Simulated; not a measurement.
Results of a calculation; reference values are marked as such.
Species: Es. Configuration: [Rn] 5f11 7s2 (the NIST ground configuration).

Code: a radial shooting solver on a logarithmic mesh with Libxc functionals. Model: scalar-relativistic Kohn-Sham, PBE, spin-polarised, spherical densities, finite nucleus; open shells are filled with parallel spins first (spin-orbit coupling, left out, can overturn this in heavy ions); Fermi nuclear charge, rms radius 5.85 fm (estimated from 0.836 A^(1/3) + 0.57 fm); hard spherical wall at 2 bohr.

Energy parts (hartree):
| part | energy |
|---|---|
| total | -33769.4928 |
| kinetic | 41163.6076 |
| electron-nucleus | -87121.2628 |
| Hartree | 12734.0347 |
| exchange-correlation | -545.8723 |

Orbitals (lengths in bohr, moments of r in powers of bohr; <r^-3> diverges for s and p1/2; r(max) is where P^2 peaks; r(90%) holds 90 % of the orbital's charge):
orbital  occ.  eigenvalue (hartree)  r(90%)  <r^-3>       <r^4>    r(max)
1s down     1             -5104.269  0.0228       -   1.312e-07  0.007065
1s up       1             -5104.269  0.0228       -   1.312e-07  0.007065
2s up       1             -979.6539  0.0802       -  0.00001729   0.04297
2s down     1             -979.6535  0.0802       -  0.00001729   0.04297
2p up       3             -790.5776  0.0799   65320  0.00001707   0.03757
2p down     3             -790.5771  0.0799   65320  0.00001707   0.03757
3s up       1             -250.6379   0.195       -   0.0006080    0.1223
3s down     1             -250.6226   0.195       -   0.0006080    0.1223
3p up       3             -199.0251   0.207   16310   0.0007708    0.1269
3p down     3             -199.0087   0.207   16310   0.0007707    0.1269
3d up       5             -159.1436   0.195    1685   0.0006021    0.1042
3d down     5             -159.1307   0.195    1685   0.0006020    0.1042
4s up       1             -64.19702   0.406       -     0.01186    0.2714
4s down     1             -64.18721   0.406       -     0.01186    0.2714
4p up       3             -47.40190   0.446    4449     0.01718    0.2937
4p down     3             -47.39394   0.446    4448     0.01717    0.2937
4d up       5             -32.22306   0.472   424.5     0.02121    0.2963
4d down     5             -32.21416   0.472   424.5     0.02119    0.2963
4f up       7             -16.76125   0.478   97.46     0.02204    0.2540
4f down     7             -16.74674   0.478   97.46     0.02200    0.2540
5s up       1             -12.50955   0.822       -      0.2020    0.5551
5s down     1             -12.46380   0.821       -      0.2012    0.5547
5p up       3              -7.23020   0.947    1102      0.3530    0.6226
5p down     3              -7.17146   0.946    1107      0.3517    0.6220
5d up       5              -2.19762    1.14   84.84      0.6984    0.7008
5d down     5              -2.12985    1.14   85.17      0.6976    0.6998
6s up       1               0.25602    1.56       -       2.658     1.171
6s down     1               0.31609    1.56       -       2.669     1.173
6p up       3               1.90004    1.63   326.0       3.341     1.311
6p down     3               1.95178    1.63   323.8       3.353     1.313
5f up       7               2.37501    1.45   11.30       1.702    0.8854
5f down     4               2.44391    1.45   11.29       1.711    0.8852
6d up       0               4.02573    1.68   42.02       3.827     1.426
6d down     0               4.07039    1.68   41.89       3.838     1.427
6f up       0               6.95856    1.71   14.85       3.665     1.527
6f down     0               7.00234    1.71   14.90       3.664     1.528
7s up       1               7.16235    1.74       -       4.098     1.602
7s down     1               7.20812    1.74       -       4.095     1.602
7p up       0               9.38099    1.76   572.9       4.011     1.642
7p down     0               9.42773    1.76   573.1       4.006     1.642

The highest occupied level is 7s down at 196.14 eV. The configuration is held as typed, so some empty levels lie below it. Spin moment in Bohr magnetons: 3. Summed over all electrons, <r^2> = 43.04 bohr^2, which gives a Langevin (diamagnetic) susceptibility term of -34.1 x 10^-6 cm^3/mol. The pressure on the wall is 34000 GPa. The density falls to 0.001 e/bohr^3 at r = 1.98 bohr. The electron density at the nucleus is 1.257e+07 e/bohr^3 (large components only). The spin density at the nucleus is -29.90 e/bohr^3 (1s 0.07, 2s -2.06, 3s -14.72, 4s 14.08, 5s -49.22, 6s 24.94, 7s -2.99).

The run behind this took 0.38 s (wall time) on one thread (processor not recorded).
